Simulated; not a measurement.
Species: Pd+. Configuration: [Ar] 3d10 4s2 4p5 4d9 5d1 (not the ground configuration).

Method: Dirac Kohn-Sham, Wu-Cohen GGA, spin-unpolarised, spherical densities, finite nucleus; open shells fill j = l - 1/2 first; Fermi nuclear charge, rms radius 4.5318 fm; computed with a radial shooting solver on a logarithmic mesh with Libxc functionals.

Energy parts (eV):
part                       energy
total                 -137241.397
kinetic                143345.035
electron-nucleus      -331766.381
Hartree                 55062.717
exchange-correlation    -3882.767

Orbitals (lengths in bohr, moments of r in powers of bohr; r(max) is where P^2 peaks):
orbital  occ.  eigenvalue (eV)   r(max)      <r^4>
1s1/2       2        -24171.98  0.02066  4.886e-06
2s1/2       2        -3547.635   0.1170  0.0008740
2p1/2       2        -3293.257  0.09049  0.0005710
2p3/2       4        -3133.801  0.09466  0.0006542
3s1/2       2        -657.9975   0.3420    0.04167
3p1/2       2        -557.4675   0.3285    0.04157
3p3/2       4        -529.6743   0.3383    0.04637
3d3/2       4        -351.3031   0.2806    0.04299
3d5/2       6        -345.7612   0.2834    0.04451
4s1/2       2        -106.6629   0.8489      1.504
4p1/2       2         -75.3315   0.8889      2.129
4p3/2       3         -70.7495   0.9135      2.400
4d3/2       4         -23.4182    1.061      8.943
4d5/2       5         -22.8741    1.071      9.399
4f5/2       0          -1.8653    7.240      11250
4f7/2       0          -1.8653    7.241      11250
5s1/2       0         -15.4600    2.256      95.94
5p1/2       0          -9.7592    2.707      255.4
5p3/2       0          -9.3894    2.800      290.1
5d3/2       1          -4.0809    5.311       2299
5d5/2       0          -4.0619    5.340       2337

The highest occupied level is 5d3/2 at -4.081 eV. The configuration is held as typed, so some empty levels lie below it. The electron density at the nucleus is 1.327e+05 e/bohr^3. The density falls to 0.001 e/bohr^3 at r = 3.92 bohr.

The run behind this needed 0.21 s (wall time) on one thread (processor not recorded).
